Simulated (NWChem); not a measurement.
System: Al2H6O4; SMILES of its parts [AlH]([OH])[OH].[AlH]([OH])[OH]

The following NWChem deck was run.

```
start job
memory heap 200 mb stack 900 mb global 1100 mb
geometry units angstroms noautosym nocenter noautoz
  Al     1.373763     0.000745     0.032885
  Al    -1.196662    -0.051170    -0.027076
  H      0.040234     1.161740     0.089950
  O      2.198761    -0.010969     1.533355
  H      1.830413     0.376050     2.341603
  O      2.266744     0.047158    -1.427457
  H      1.952543    -0.353846    -2.251594
  H      0.092283    -1.213058    -0.085278
  O     -1.988371     0.041765     1.499680
  H     -2.694997    -0.579228     1.736757
  O     -1.912146    -0.174561    -1.588880
  H     -2.631496     0.417594    -1.859132
end
basis spherical
  Al library def2-svpd
  H library def2-svpd
  O library def2-svpd
end
dft
  xc b3lyp
  iterations 150
  semidirect filesize 400000000
end
property
  response 1 0.0773
end
task dft property
```

Parts of the log:

```
             Northwest Computational Chemistry Package (NWChem) 7.3.0
             --------------------------------------------------------

                             Geometry "geometry" -> ""
                             -------------------------

 Output coordinates in angstroms (scale by  1.889725989 to convert to a.u.)

  No.       Tag          Charge          X              Y              Z
 ---- ---------------- ---------- -------------- -------------- --------------
    1 Al                  13.0000     1.37376300     0.00074500     0.03288500
    2 Al                  13.0000    -1.19666200    -0.05117000    -0.02707600
    3 H                    1.0000     0.04023400     1.16174000     0.08995000
    4 O                    8.0000     2.19876100    -0.01096900     1.53335500
    5 H                    1.0000     1.83041300     0.37605000     2.34160300
    6 O                    8.0000     2.26674400     0.04715800    -1.42745700
    7 H                    1.0000     1.95254300    -0.35384600    -2.25159400
    8 H                    1.0000     0.09228300    -1.21305800    -0.08527800
    9 O                    8.0000    -1.98837100     0.04176500     1.49968000
   10 H                    1.0000    -2.69499700    -0.57922800     1.73675700
   11 O                    8.0000    -1.91214600    -0.17456100    -1.58888000
   12 H                    1.0000    -2.63149600     0.41759400    -1.85913200

 Effective nuclear repulsion energy (a.u.)     351.0696050943

                              NWChem Property Module
                              ----------------------

                                 NWChem DFT Module
                                 -----------------

 Summary of "ao basis" -> "ao basis" (spherical)
 ------------------------------------------------------------------------------
       Tag                 Description            Shells   Functions and Types
 ---------------- ------------------------------  ------  ---------------------
 Al                        def2-svpd                10       24   5s3p2d
 H                         def2-svpd                 4        8   2s2p
 O                         def2-svpd                 9       23   4s3p2d

            General Information
            -------------------
          SCF calculation type: DFT
          Wavefunction type:  closed shell.
          No. of atoms     :    12
          No. of electrons :    64
           Alpha electrons :    32
            Beta electrons :    32
          Charge           :     0
          Spin multiplicity:     1
          Use of symmetry is: off; symmetry adaption is: off
          Maximum number of iterations: 150
          AO basis - number of functions:   188
                     number of shells:    80
          Convergence on energy requested:  1.00D-06
          Convergence on density requested:  1.00D-05
          Convergence on gradient requested:  5.00D-04

              XC Information
              --------------
                         B3LYP Method XC Potential
                     Hartree-Fock (Exact) Exchange  0.200
                        Slater Exchange Functional  0.800 local
                    Becke 1988 Exchange Functional  0.720 non-local
              Lee-Yang-Parr Correlation Functional  0.810
                  VWN I RPA Correlation Functional  0.190 local

             Grid Information
             ----------------
          Grid used for XC integration:  medium
          Radial quadrature: Mura-Knowles
          Angular quadrature: Lebedev.
          Tag              B.-S. Rad. Rad. Pts. Rad. Cut. Ang. Pts.
          ---              ---------- --------- --------- ---------
          Al                  1.25       88          13.0       590
          H                   0.35       45          15.0       434
          O                   0.60       49          14.0       434
          Grid pruning is: on
          Number of quadrature shells:   642
          Spatial weights used:  Erf1

      Superposition of Atomic Density Guess
      -------------------------------------

 Sum of atomic energies:        -785.35613090

      Non-variational initial energy
      ------------------------------

 Total energy =    -786.834260
 1-e energy   =   -1786.224470
 2-e energy   =     648.320605
 HOMO         =      -0.386239
 LUMO         =      -0.063430

------------------------------------------------------------
EAF file 0: "./job.aoints.0" size=658505728 bytes
------------------------------------------------------------
               write      read    awrite     aread      wait
               -----      ----    ------     -----      ----
     calls:     1256         0         0         0         0
   data(b): 6.59e+08  0.00e+00  0.00e+00  0.00e+00
   time(s): 0.00e+00  0.00e+00  0.00e+00  0.00e+00  0.00e+00
rate(mb/s): 0.00e+00  0.00e+00
------------------------------------------------------------

[...]

 DFT Linear Response polarizability / au
 Frequency  =       0.0773000 / au
 Wavelength =     589.4353558 / nm
              X              Y              Z
 -----------------------------------------------
 X      80.0906142      0.4094248      0.2384202
 Y       0.4094252     59.2250826      0.5265940
 Z       0.2384200      0.5265960     69.4292872
 -----------------------------------------------
 Eigenvalues =      80.1044460     59.1904501     69.4500880
 Isotropic   =      69.5816613
 Anisotropic =      18.1131270
 -----------------------------------------------

 Magnetic Dipole Response Matrix (nonzero elements):
```

Level: B3LYP/def2-SVPD. Structure relaxed at the PBE-D3(BJ)/def2-SVP level. B3LYP is NWChem's, with the RPA form of VWN correlation.
